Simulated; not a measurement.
All-electron atom: the nobelium ion No2+ in [Rn] 5f13 6d1 (not the ground configuration).

All-electron calculation, scalar-relativistic Kohn-Sham, r2SCAN, spin-polarised, spherical densities, finite nucleus; open shells are filled with parallel spins first (spin-orbit coupling, left out, can overturn this in heavy ions); meta-GGA in the generalised Kohn-Sham scheme; Fermi nuclear charge, rms radius 5.9 fm (estimated from 0.836 A^(1/3) + 0.57 fm). Program: a radial shooting solver on a logarithmic mesh with Libxc functionals.

Energy parts (hartree):
total: -36545.0298
kinetic: 45165.6928
electron-nucleus: -94474.4961
Hartree: 13334.7203
exchange-correlation: -570.9468

Orbitals (lengths in bohr, moments of r in powers of bohr; <r^-3> diverges for s and p1/2; r(max) is where P^2 peaks):
orbital  occ.  eigenvalue (hartree)  <r^-3>    r(max)       <r^4>
1s up       1             -5516.671       -  0.006631   1.106e-07
1s down     1             -5516.671       -  0.006631   1.106e-07
2s up       1             -1076.905       -   0.04083  0.00001432
2s down     1             -1076.904       -   0.04083  0.00001432
2p up       3             -857.2863   74760   0.03612  0.00001475
2p down     3             -857.2854   74760   0.03612  0.00001475
3s up       1             -281.6505       -    0.1165   0.0005031
3s down     1             -281.6422       -    0.1165   0.0005031
3p up       3             -221.9184   18940    0.1220   0.0006589
3p down     3             -221.9094   18940    0.1220   0.0006589
3d up       5             -178.0832    1884    0.1005   0.0005190
3d down     5             -178.0759    1884    0.1005   0.0005190
4s up       1             -76.67244       -    0.2584    0.009654
4s down     1             -76.66832       -    0.2584    0.009655
4p up       3             -57.20201    5260    0.2812     0.01424
4p down     3             -57.19965    5260    0.2813     0.01424
4d up       5             -40.41083   487.1    0.2837     0.01749
4d down     5             -40.40758   487.0    0.2838     0.01748
4f up       7             -23.67873   112.6    0.2425     0.01742
4f down     7             -23.67161   112.6    0.2425     0.01741
5s up       1             -18.33937       -    0.5250      0.1563
5s down     1             -18.31672       -    0.5248      0.1560
5p up       3             -12.10204    1360    0.5890      0.2673
5p down     3             -12.07207    1363    0.5888      0.2669
5d up       5              -6.28330   107.3    0.6541      0.5062
5d down     5              -6.24936   107.4    0.6538      0.5060
5f up       7              -0.97301   13.85    0.7786       3.269
5f down     6              -0.93757   13.88    0.7785       3.221
6s up       1              -3.12188       -     1.095       3.745
6s down     1              -3.09182       -     1.096       3.733
6p up       3              -1.66544   206.5     1.338       10.20
6p down     3              -1.63268   208.0     1.336       10.02
6d up       1              -0.53802   6.818     1.952       84.65
6d down     0              -0.49247   7.003     1.929       85.77

The highest occupied level is 6d up at -14.640 eV. Summed over all electrons, <r^2> = 54.66 bohr^2, which gives a Langevin (diamagnetic) susceptibility term of -43.3 x 10^-6 cm^3/mol. The density falls to 0.001 e/bohr^3 at r = 3.73 bohr.

Cost: the calculation behind this took 0.42 s of wall time on one thread (processor not recorded).
